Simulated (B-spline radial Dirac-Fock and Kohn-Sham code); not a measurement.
# Scattering functions of Rf⁹⁷⁺

System: Rf⁹⁷⁺ in the configuration [He] 2s2 2p3 (predicted ground configuration).

Input file task.json (cfg lists n, l and occupation; rrms is the nuclear radius in fm):

```json
{"items": [{
  "Z": 104,
  "q": 97,
  "cfg": [[1, 0, 2], [2, 0, 2], [2, 1, 3]],
  "A": 267,
  "rrms": 5.9532,
  "do": ["scatter"],
  "s": [0.0, 0.05, 0.1, 0.15, 0.2, 0.25, 0.3, 0.35, 0.4, 0.45, 0.5, 0.6, 0.7, 0.8, 0.9, 1.0, 1.1, 1.2, 1.4, 1.6, 1.8, 2.0, 2.5, 3.0, 3.5, 4.0, 5.0, 6.0],
  "pz": [0, 0.1, 0.2, 0.3, 0.4, 0.5, 0.6, 0.8, 1.0, 1.2, 1.4, 1.6, 1.8, 2.0, 2.5, 3.0, 4.0, 5.0, 7.0, 10.0, 15.0, 20.0, 30.0, 40.0, 60.0, 100.0],
  "hv_scatter": [5000, 8047.8, 10000, 30000, 50000, 100000, 500000, 1000000]
}]}
```

Run with: `python xray_run.py task.json out`

Level of theory: Dirac-Fock orbitals of the configuration average with a finite nucleus; a radial finite-basis atomic code. f₀ is the Fourier transform of the spherical electron density, S the Waller-Hartree incoherent function, and s = sin θ/λ. The electron scattering factor follows from the Mott-Bethe formula f_e = 0.023934 Å⁻¹·(Z − f₀)/s².

```tsv
s (Å⁻¹)	f₀	S	f_e (Å)
0	7.000	0.000	–
0.05	7.000	0.000	928.641
0.1	6.999	0.001	232.162
0.15	6.998	0.003	103.184
0.2	6.996	0.005	58.042
0.25	6.994	0.008	37.148
0.3	6.992	0.011	25.798
0.35	6.989	0.015	18.954
0.4	6.985	0.020	14.512
0.45	6.982	0.025	11.467
0.5	6.977	0.031	9.289
0.6	6.967	0.045	6.451
0.7	6.956	0.061	4.740
0.8	6.942	0.080	3.630
0.9	6.927	0.101	2.868
1	6.910	0.124	2.324
1.1	6.891	0.149	1.921
1.2	6.871	0.177	1.614
1.4	6.825	0.239	1.187
1.6	6.773	0.310	0.909
1.8	6.715	0.388	0.719
2	6.651	0.474	0.582
2.5	6.466	0.719	0.374
3	6.251	0.997	0.260
3.5	6.011	1.300	0.191
4	5.753	1.619	0.147
5	5.203	2.268	0.095
6	4.642	2.887	0.066
```

f₀ starts at the number of electrons, 7. The sum of ⟨r²⟩ over the electrons is 0.01234 bohr². For an ion f_e diverges as s goes to zero, because of the net charge.

Values without a named source are computed, but for edge energies of neutral atoms, which are taken from tables.
